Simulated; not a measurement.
Spin polarisation of the 5f3 shell in neutral uranium. Start: [Rn] 5f(up 1.5, down 1.5) 6d(up 0.5, down 0.5) 7s2; electrons of 5f are moved from spin down to spin up, other shells keep equal spins. Calculated with a radial shooting solver on a logarithmic mesh with Libxc functionals: scalar-relativistic Kohn-Sham, r2SCAN, spin-polarised, spherical densities, finite nucleus; meta-GGA in the generalised Kohn-Sham scheme; Fermi nuclear charge, rms radius of each element as measured or else 0.836 A^(1/3) + 0.57 fm.

| moment (Bohr magnetons) | E - E(0) (eV) | e(5f up) (eV) | e(5f down) (eV) | 6d down minus up (eV) | 7s down minus up (eV) |
|---|---|---|---|---|---|
| 0 | 0.000 | -3.112 | -3.112 | 0.000 | 0.000 |
| 0.75 | -0.100 | -3.368 | -2.833 | 0.156 | 0.060 |
| 1.5 | -0.402 | -3.602 | -2.531 | 0.313 | 0.121 |
| 2.25 | -0.904 | -3.813 | -2.205 | 0.474 | 0.183 |
| 3 | -1.609 | -4.000 | -1.853 | 0.639 | 0.246 |

At moment 3 the spin-polarisation energy is -1.609 eV and the 5f exchange splitting 2.147 eV, that is 0.716 eV per Bohr magneton; E = -I m^2/4 would give I = 0.715 eV.

Cost: 5 timed runs behind this took 0.32 to 0.34 s of wall time each (median 0.34 s), on one thread (processor not recorded).
